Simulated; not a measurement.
The bromine ion Br2+, 33 electrons, occupied as [Ar] 3d10 4s2 4p3.

Method: Dirac Kohn-Sham, PBE, spin-unpolarised, spherical densities, point nucleus; open shells fill j = l - 1/2 first; computed with a radial shooting solver on a logarithmic mesh with Libxc functionals.

Energy parts (eV):
| part | energy |
|---|---|
| total | -70894.277 |
| kinetic | 72700.732 |
| electron-nucleus | -170464.559 |
| Hartree | 29359.326 |
| exchange-correlation | -2489.777 |

Orbitals (lengths in bohr, moments of r in powers of bohr):
| orbital | occ. | eigenvalue (eV) | <r^2> | <r> |
|---|---|---|---|---|
| 1s1/2 | 2 | -13337.85 | 0.002461 | 0.04275 |
| 2s1/2 | 2 | -1756.395 | 0.04230 | 0.1893 |
| 2p1/2 | 2 | -1584.050 | 0.03251 | 0.1627 |
| 2p3/2 | 4 | -1536.542 | 0.03396 | 0.1666 |
| 3s1/2 | 2 | -261.9229 | 0.3495 | 0.5511 |
| 3p1/2 | 2 | -201.9918 | 0.3633 | 0.5567 |
| 3p3/2 | 4 | -195.1524 | 0.3769 | 0.5672 |
| 3d3/2 | 4 | -91.2386 | 0.4263 | 0.5866 |
| 3d5/2 | 6 | -90.1505 | 0.4321 | 0.5906 |
| 4s1/2 | 2 | -41.7332 | 2.876 | 1.591 |
| 4p1/2 | 2 | -28.5779 | 3.860 | 1.835 |
| 4p3/2 | 1 | -27.9313 | 3.988 | 1.865 |
| 4d3/2 | 0 | -11.4798 | 9.973 | 2.924 |
| 4d5/2 | 0 | -11.4352 | 10.05 | 2.935 |
| 5s1/2 | 0 | -11.9858 | 17.28 | 3.927 |

The highest occupied level is 4p3/2 at -27.931 eV. Summed over all electrons, <r^2> = 24.98 bohr^2, which gives a Langevin (diamagnetic) susceptibility term of -19.8 x 10^-6 cm^3/mol.

Run time: the calculation behind this took 0.12 s on one thread (processor not recorded).
